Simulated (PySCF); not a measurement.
CH5FO2Si2. Atoms are numbered in the order given.

```xyz
11

O      1.1295     1.1494     0.9153
C      1.8725     0.9300    -0.0075
O      1.6557     0.0222    -0.9581
Si     0.2521    -0.9974    -0.9082
Si    -1.5793     0.0934     0.0836
F     -1.5525    -0.1338     1.6963
H      2.8282     1.4688    -0.1763
H      0.0248    -1.3303    -2.3391
H      0.6260    -2.2291    -0.1596
H     -2.8341    -0.5450    -0.4162
H     -1.6078     1.5424    -0.2437
```

The structure is a stationary point at B3LYP-D3(BJ)/def2-SVP. This is a generated structure with no PubChem entry under its InChIKey; it may be hypothetical. One conformer was computed; it need not be the lowest.

These are PBE/def2-TZVP (PySCF) values and carry that method's errors.

Atomic charges (e):

```json
[
 {"atom": "O1", "IAO": "-0.41", "meta-Löwdin": "-0.40"},
 {"atom": "C2", "IAO": "0.37", "meta-Löwdin": "0.39"},
 {"atom": "O3", "IAO": "-0.53", "meta-Löwdin": "-0.50"},
 {"atom": "Si4", "IAO": "0.61", "meta-Löwdin": "0.52"},
 {"atom": "Si5", "IAO": "0.78", "meta-Löwdin": "0.67"},
 {"atom": "F6", "IAO": "-0.52", "meta-Löwdin": "-0.48"},
 {"atom": "H7", "IAO": "0.14", "meta-Löwdin": "0.11"},
 {"atom": "H8", "IAO": "-0.10", "meta-Löwdin": "-0.07"},
 {"atom": "H9", "IAO": "-0.10", "meta-Löwdin": "-0.07"},
 {"atom": "H10", "IAO": "-0.13", "meta-Löwdin": "-0.10"},
 {"atom": "H11", "IAO": "-0.11", "meta-Löwdin": "-0.08"}
]
```

**Question.** Give the Mayer and Wiberg (Löwdin basis) orders of the bonds. (Estimate from the structure and the level; the computed values follow.)

**Answer.** 
```tsv
bond	Mayer	Wiberg
O1–C2	1.99	2.73
C2–O3	1.21	1.83
O3–Si4	0.97	1.30
Si4–Si5	0.93	1.11
Si5–F6	1.12	1.73
C2–H7	0.93	0.88
Si4–H8	0.92	0.93
Si4–H9	0.92	0.93
Si5–H10	0.91	0.94
Si5–H11	0.91	0.94
```
